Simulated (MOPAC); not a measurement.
A run for MOPAC: PM7 on GaH3 (SMILES [GaH3]), held fixed in the slightly pyramidal shape it has in its complex with water (B3LYP-D3(BJ)/def2-TZVP geometry), with the water left out. Free GaH3 is planar and has no dipole.

```
PM7 1SCF PRECISE CHARGE=0 THREADS=1
GaH3

Ga     0.39670289 1    -0.37607595 1     0.68515695 1
H      1.88289631 1    -0.09762483 1     1.12264838 1
H     -0.22924294 1    -1.81109929 1     0.85260488 1
H     -0.28718893 1     0.62612580 1    -0.33037689 1
```

Program output:

```
*******************************************************************************
 **                                                                           **
 **                              MOPAC v23.2.5                                **
 **                                                                           **
 *******************************************************************************
 ** MOPAC's Digital Object Identifier: https://doi.org/10.5281/zenodo.6511958 **
 **                                                                           **
 ** Please cite the open-source release paper for use of this MOPAC version:  **
 ** J. E. Moussa and J. J. P. Stewart (2026)                                  **
 ** MOPAC: An open-source semiempirical molecular orbital program             **
 ** J. Open Source Softw., 11(119), 8025, https://doi.org/10.21105/joss.08025 **
 *******************************************************************************

                              PM7 CALCULATION RESULTS

 *******************************************************************************
 *  PM7        - The PM7 Hamiltonian to be used
 *
 *
 *
 *                 CHARGE ON SYSTEM = 0
 *
 *
 *
 *  PRECISE    - TIGHTER CRITERIA TO BE USED
 *  1SCF       - DO 1 SCF AND THEN STOP
 *  THREADS=1  - MULTI-THREADING NOT USED
 *  T=         - A TIME OF 172800.0 SECONDS REQUESTED
 *  DUMP=N     - RESTART FILE WRITTEN EVERY 7200.0 SECONDS REQUESTED
 *******************************************************************************
PM7 1SCF PRECISE CHARGE=0 THREADS=1
 GaH3

   ATOM   CHEMICAL          X               Y               Z
  NUMBER   SYMBOL      (ANGSTROMS)     (ANGSTROMS)     (ANGSTROMS)

     1      Ga          0.39670289  *  -0.37607595  *   0.68515695  *
     2       H          1.88289631  *  -0.09762483  *   1.12264838  *
     3       H         -0.22924294  *  -1.81109929  *   0.85260488  *
     4       H         -0.28718893  *   0.62612580  *  -0.33037689  *



          CARTESIAN COORDINATES

    NO.       ATOM           X           Y           Z

     1        Ga          0.3967     -0.3761      0.6852
     2         H          1.8829     -0.0976      1.1226
     3         H         -0.2292     -1.8111      0.8526
     4         H         -0.2872      0.6261     -0.3304

 General Reference for PM7:
 "Optimization of Parameters for Semiempirical Methods VI: More Modifications to the
 NDDO Approximations and Re-optimization of Parameters", J. J. P. Stewart, J. Mol. Mod., 1:32, 19 (2013)
 https://link.springer.com/article/10.1007/s00894-012-1667-x

           Empirical Formula: H3 Ga  =     4 atoms



      MOLECULAR POINT GROUP   :   Cs


      RHF CALCULATION, NO. OF DOUBLY OCCUPIED LEVELS = 3


 -------------------------------------------------------------------------------
 PM7 1SCF PRECISE CHARGE=0 THREADS=1
 GaH3



     1SCF WAS SPECIFIED, SO BFGS WAS NOT USED
     SCF FIELD WAS ACHIEVED


                              PM7 CALCULATION
                                                       MOPAC v23.2.5 Linux




          FINAL HEAT OF FORMATION =         10.36071 KCAL/MOL =      43.34922 KJ/MOL


          COSMO AREA              =         67.96 SQUARE ANGSTROMS
          COSMO VOLUME            =         50.29 CUBIC ANGSTROMS

          IONIZATION POTENTIAL    =         10.613528 EV
          HOMO LUMO ENERGIES (EV) =        -10.614  1.218
          NO. OF FILLED LEVELS    =          3
          MOLECULAR WEIGHT        =         72.7587         POINT GROUP:  Cs

          MOLECULAR DIMENSIONS (Angstroms)

            Atom       Atom       Distance
            H     3    H     2     2.73314
            H     4    H     3     2.34011
           Ga     1    H     4     0.15694


          SCF CALCULATIONS        =          1





   ATOM   CHEMICAL          X               Y               Z
  NUMBER   SYMBOL      (ANGSTROMS)     (ANGSTROMS)     (ANGSTROMS)

     1      Ga          0.39670289  *  -0.37607595  *   0.68515695  *
     2       H          1.88289631  *  -0.09762483  *   1.12264838  *
     3       H         -0.22924294  *  -1.81109929  *   0.85260488  *
     4       H         -0.28718893  *   0.62612580  *  -0.33037689  *

                             CARTESIAN COORDINATES

   1   Ga        0.396702890    -0.376075950     0.685156950
   2    H        1.882896310    -0.097624830     1.122648380
   3    H       -0.229242940    -1.811099290     0.852604880
   4    H       -0.287188930     0.626125800    -0.330376890


           Empirical Formula: H3 Ga  =     4 atoms



      MOLECULAR POINT GROUP   :   Cs


                  EIGENVALUES
 -19.52013 -10.69957 -10.61353   1.21786   3.46138   3.52745   5.87809


              NET ATOMIC CHARGES AND DIPOLE CONTRIBUTIONS

  ATOM NO.   TYPE          CHARGE      No. of ELECS.   s-Pop       p-Pop
    1         Ga          -0.051902        3.0519     1.20175     1.85016
    2          H           0.017997        0.9820     0.98200
    3          H           0.017951        0.9820     0.98205
    4          H           0.015953        0.9840     0.98405
 DIPOLE           X         Y         Z       TOTAL
 POINT-CHG.     0.022    -0.023    -0.026     0.041
 HYBRID        -0.111     0.103     0.211     0.260
 SUM           -0.089     0.080     0.186     0.221


          ATOMIC ORBITAL ELECTRON POPULATIONS

     Atom    s        px        py        pz
    1 Ga   1.20175   0.76163   0.78546   0.30307
    2  H   0.98200
    3  H   0.98205
    4  H   0.98405

 **********************
 *                    *
 * JOB ENDED NORMALLY *
 *                    *
 **********************




 == MOPAC DONE ==
```

The run finished.

Cost: roughly 0.020 core-seconds.
